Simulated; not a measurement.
The numbers below are computed, except where a source is named.
Species: Sr I. Configuration: [Kr] 5s2. Level of theory: non-relativistic Kohn-Sham, TASK exchange with Perdew-Wang LDA correlation, spin-unpolarised, spherical densities, point nucleus; meta-GGA in the generalised Kohn-Sham scheme; relativity is left out, which matters for an element this heavy (a radial shooting solver on a logarithmic mesh with Libxc functionals).

Normalised radial functions P(r) = r R(r), r in bohr:

r,3s,4s
0.005855,0.2788,0.1044
0.006762,0.3104,0.1162
0.007872,0.3452,0.1292
0.009092,0.3789,0.1418
0.01058,0.4141,0.1549
0.01222,0.4454,0.1667
0.01423,0.4743,0.1774
0.01643,0.4950,0.1851
0.01913,0.5065,0.1893
0.02227,0.5031,0.1879
0.02572,0.4819,0.1797
0.02995,0.4357,0.1622
0.03458,0.3654,0.1355
0.04026,0.2598,0.0956
0.0465,0.1290,0.0462
0.05413,-0.0396,-0.0173
0.06251,-0.2220,-0.0858
0.07277,-0.4252,-0.1618
0.08472,-0.6192,-0.2336
0.09784,-0.7695,-0.2880
0.1139,-0.8625,-0.3191
0.1315,-0.8601,-0.3126
0.1531,-0.7380,-0.2587
0.1769,-0.5007,-0.1605
0.2059,-0.1338,-0.0136
0.2378,0.2907,0.1504
0.2768,0.7606,0.3210
0.3223,1.1772,0.4520
0.3722,1.4576,0.5058
0.4333,1.5865,0.4625
0.5004,1.5408,0.3197
0.5825,1.3437,0.0779
0.6727,1.0693,-0.2017
0.7832,0.7546,-0.5010
0.9045,0.4872,-0.7457
1.053,0.2730,-0.9182
1.226,0.1351,-0.9746
1.416,0.0602,-0.9226
1.648,0.0216,-0.7819
1.903,0.0069,-0.6058
2.216,0.0018,-0.4169
2.559,0.0004,-0.2620
2.979,0.0001,-0.1385
3.44,0.0000,-0.0673
4.005,0.0000,-0.0312
4.663,0.0000,-0.0120
5.385,0.0000,-0.0041
6.269,0.0000,-0.0014
7.24,0.0000,-0.0005
8.428,0.0000,-0.0001
9.734,0.0000,0.0000
11.33,0.0000,0.0000
13.09,0.0000,0.0000
15.24,0.0000,0.0000

3s: eigenvalue -330.82 eV, 2 radial nodes at r = 0.0523, 0.216 bohr, <r> = 0.504 bohr, 90 % of the charge inside 0.747 bohr. 4s: eigenvalue -42.597 eV, 3 radial nodes at r = 0.0521, 0.208, 0.607 bohr, <r> = 1.39 bohr, 90 % of the charge inside 2.04 bohr.

Time and hardware: the calculation behind this took 0.14 s of wall time on one thread of Arm Neoverse N1. The host was shared, so the time is rough.
